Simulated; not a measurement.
Values are calculated unless marked as measured or tabulated.
Mt VI, 104 electrons, occupied as [Rn] 5f14 6d3 7p1 (not the ground configuration).

Code: a radial shooting solver on a logarithmic mesh with Libxc functionals. Model: scalar-relativistic Kohn-Sham, PBEsol, spin-polarised, spherical densities, finite nucleus; open shells are filled with parallel spins first (spin-orbit coupling, left out, can overturn this in heavy ions); Fermi nuclear charge, rms radius 6.02 fm (estimated from 0.836 A^(1/3) + 0.57 fm).

Energy parts (hartree):
total: -43573.3660
kinetic: 56349.6757
electron-nucleus: -114713.3043
Hartree: 15426.1914
exchange-correlation: -635.9289

Orbitals (lengths in bohr, moments of r in powers of bohr; <r^-3> diverges for s and p1/2):
orbital  occ.  eigenvalue (hartree)      <r>  <r^-3>
1s up       1             -6558.990  0.01033       -
1s down     1             -6558.989  0.01033       -
2s up       1             -1319.172  0.04336       -
2s down     1             -1319.167  0.04336       -
2p up       3             -1011.171  0.04307  101800
2p down     3             -1011.167  0.04307  101800
3s up       1             -352.3667   0.1129       -
3s down     1             -352.3645   0.1129       -
3p up       3             -269.8360   0.1216   26460
3p down     3             -269.8337   0.1216   26460
3d up       5             -216.6764   0.1120    2420
3d down     5             -216.6729   0.1120    2420
4s up       1             -100.5413   0.2410       -
4s down     1             -100.5371   0.2410       -
4p up       3             -73.79955   0.2684    7584
4p down     3             -73.79560   0.2684    7584
4d up       5             -53.55927   0.2771   651.3
4d down     5             -53.55466   0.2771   651.3
4f up       7             -34.32689   0.2640   152.6
4f down     7             -34.32250   0.2639   152.6
5s up       1             -26.93132   0.4784       -
5s down     1             -26.92165   0.4784       -
5p up       3             -18.09964   0.5507    2119
5p down     3             -18.09102   0.5508    2118
5d up       5             -10.83607   0.6250   158.5
5d down     5             -10.82691   0.6246   158.5
6s up       1              -6.45440   0.9945       -
6s down     1              -6.41240   0.9896       -
5f up       7              -4.17529   0.7717   25.43
6p up       3              -4.15780    1.228   407.0
5f down     7              -4.15551   0.7676   25.63
6p down     3              -4.08153    1.218   417.7
6d up       3              -2.33747    1.621   20.99
6d down     0              -2.22817    1.611   21.65
7p up       1              -1.57554    2.616   91.47

The highest occupied level is 7p up at -42.873 eV. The configuration is held as typed, so some empty levels lie below it. Summed over all electrons, <r^2> = 48.20 bohr^2, which gives a Langevin (diamagnetic) susceptibility term of -38.2 x 10^-6 cm^3/mol.

Cost: the calculation behind this needed 0.48 s on one thread (processor not recorded).
